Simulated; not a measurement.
`C[B](C)[InH2]` + `NB(F)S` → `CNB(F)S` + `C[BH][InH2]`  (substitution at a C–B bond)

Calculated with an electronic-structure code (gas phase, PBE0-D4/def2-TZVP geometries, no zero-point term in ΔE). CCSD(T)/CBS adds triple-zeta CCSD(T) − MP2 to the extrapolated MP2 energy (def2 sets, frozen cores). This one scheme is used for every species. Functionals use def2-TZVPP. B3LYP here is the variant with VWN-RPA as its local correlation; programs differ in this. Elements past krypton have def2 core potentials. For In outer-core shells are correlated without core-valence functions, which leaves a few kJ/mol of doubt a bond. Each species was taken in one conformer, which may not be the lowest.

`C[B](C)[InH2]`:

Cartesian coordinates in Å:
```
C 1.188 -0.127 -1.083
B 0.081 0.045 0.007
C 0.360 0.986 1.224
In -1.895 -1.051 -0.172
H 1.202 -1.078 -1.620
H 0.948 0.640 -1.838
H 2.197 0.105 -0.726
H -0.508 1.462 1.684
H 0.780 0.318 1.994
H 1.129 1.742 1.028
H -2.228 -2.582 0.586
H -3.254 -0.461 -1.084
```

`NB(F)S`:

```xyz
7

N    -0.436   -0.647    0.901
B     0.267    0.098   -0.043
F     1.569    0.339    0.154
S    -0.552    0.750   -1.539
H    -1.412   -0.868    0.822
H     0.011   -1.008    1.726
H     0.553    1.336   -2.022
```

`CNB(F)S`:

Cartesian coordinates in Å:
```
C -0.108 0.941 -1.245
N -0.363 0.453 0.091
B 0.194 -0.690 0.659
F 1.048 -1.440 -0.052
S -0.224 -1.187 2.368
H 0.328 1.944 -1.229
H 0.595 0.275 -1.743
H -1.024 0.974 -1.842
H -1.003 1.007 0.634
H 0.555 -2.279 2.359
```

`C[BH][InH2]`:

Z-matrix (Å, degrees):
```
C
B 1 1.555
H 1 1.105 2 103.3
H 1 1.094 2 113.5 3 -113.0
H 1 1.090 2 117.5 3 117.1
In 2 2.248 1 126.0 3 -99.5
H 2 1.203 1 116.7 3 76.8
H 6 1.736 2 123.3 1 -94.7
H 6 1.736 2 123.8 1 86.2
```

```json
{"level": "B3LYP-D4", "ΔE (kJ/mol)": "80.2", "difference from CCSD(T)/CBS": "-2.6"}
{"level": "ωB97X-V", "ΔE (kJ/mol)": "77.9", "difference from CCSD(T)/CBS": "-4.9"}
{"level": "B2PLYP", "ΔE (kJ/mol)": "80.3", "difference from CCSD(T)/CBS": "-2.5"}
{"level": "r2SCAN", "ΔE (kJ/mol)": "85.2", "difference from CCSD(T)/CBS": "2.4"}
{"level": "PBE0", "ΔE (kJ/mol)": "81.8", "difference from CCSD(T)/CBS": "-1.0"}
{"level": "SCS-MP2/def2-TZVPP", "ΔE (kJ/mol)": "79.2", "difference from CCSD(T)/CBS": "-3.6"}
{"level": "CCSD/def2-TZVPP", "ΔE (kJ/mol)": "79.4", "difference from CCSD(T)/CBS": "-3.4"}
{"level": "CCSD(T)/def2-TZVPP", "ΔE (kJ/mol)": "80.6", "difference from CCSD(T)/CBS": "-2.2"}
{"level": "MP2/CBS(def2)", "ΔE (kJ/mol)": "88.1", "difference from CCSD(T)/CBS": "5.3"}
{"level": "CCSD/CBS(def2)", "ΔE (kJ/mol)": "81.6", "difference from CCSD(T)/CBS": "-1.2"}
{"level": "CCSD(T)/CBS", "ΔE (kJ/mol)": "82.8", "difference from CCSD(T)/CBS": "0"}
```

Largest T1 diagnostic among the species: 0.014.

In def2-TZVPP, CCSD(T) changes the Hartree–Fock value by +10.4 kJ/mol (the triples alone add +1.2 kJ/mol) and MP2 changes it by +15.6 kJ/mol.

CCSD(T)/CBS has its own doubt, a few kJ/mol and more with outer-core shells, so smaller differences from it don't rank the levels.

Wall times of runs on species here (7 to 12 atoms): PBE0-D4/def2-TZVPP single point (4 runs), 1.6 to 2.4 s each on 2 to 4 threads; B3LYP-D4/def2-TZVPP single point (4 runs), 2.8 to 4 s each on 2 to 4 threads; wB97X-V/def2-TZVPP single point (4 runs), 4 to 7.5 s each on 2 to 4 threads; PBE0-D4/def2-TZVP relaxation (4 runs), 20 to 64 s each on 2 to 4 threads; CCSD(T)/def2-TZVPP single point (4 runs), 5.5 s to 1.8 min each on 2 to 4 threads, plus one NVIDIA H100 GPU for one of the runs; PBE0-D4/def2-TZVP vibrational analysis (2 runs), 96 to 99 s each on 2 to 4 threads. They ran on various AMD EPYC, Arm Neoverse and Intel Xeon processors. The hosts and some GPUs were shared, so the times are rough. The program was a development build.
